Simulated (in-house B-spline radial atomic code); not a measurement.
Configurations of Cm IX (Cm8+), with energies counted from [Xe] 4f14 5d10 5f5 6s2 6p3. Level of theory: Dirac-Hartree-Fock, average of configuration, Fermi nucleus of rms radius 5.81532 fm; calculated with an all-electron radial atomic-structure program (B-spline basis). Energies include first-order Breit, QED and recoil terms.

Occupations are held fixed; configurations that lie above the ionisation limit could autoionise.

```
                  configuration  E - E(ref) (eV)  highest orbital  its <r> (bohr)
     [Xe] 4f14 5d10 5f4 6s2 6p4          -12.611            5f7/2           1.039
 [Xe] 4f14 5d10 5f4 6s2 6p3 6d1           26.487            6d5/2            1.85
 [Xe] 4f14 5d10 5f5 5g1 6s2 6p2           81.219            5g7/2           2.671
[Xe] 4f14 5d10 5f5 6s2 6p2 10s1           103.85           10s1/2           7.753
  [Xe] 4f14 5d9 5f5 6s2 6p3 6g1            209.7            6g7/2           4.241
  [Xe] 4f14 5d9 5f5 6s2 6p3 8g1           224.22            8g7/2           8.643
```

(1) Order these further configurations by energy, lowest first.
A. [Xe] 4f14 5d10 5f4 6s2 6p3 9s1
B. [Xe] 4f14 5d10 5f4 5g1 6s2 6p3
C. [Xe] 4f14 5d10 5f4 6s2 6p3 6g1
D. [Xe] 4f14 5d10 5f5 6s2 6p2 6d1
E. [Xe] 4f14 5d9 5f5 6s2 6p3 8s1

(2) How far above the reference does [Xe] 4f14 5d9 5f5 6s2 6p3 9s1 lie?

(3) Is the reference the lowest configuration at this level of theory?

## Answers

(1) D (38.64 eV), B (70.131 eV), A (83.901 eV), C (83.911 eV), E (194.18 eV).

(2) 209.77 eV; its least bound orbital is 9s1/2 with <r> = 5.615 bohr.

(3) No: [Xe] 4f14 5d10 5f4 6s2 6p4 lies 12.61 eV lower. Averages of configurations without correlation can order differently from the measured ground levels.

Run times: 13 timed runs behind this needed 1.5 to 4.5 s of wall time each (median 2.2 s), on one thread (processor not recorded).
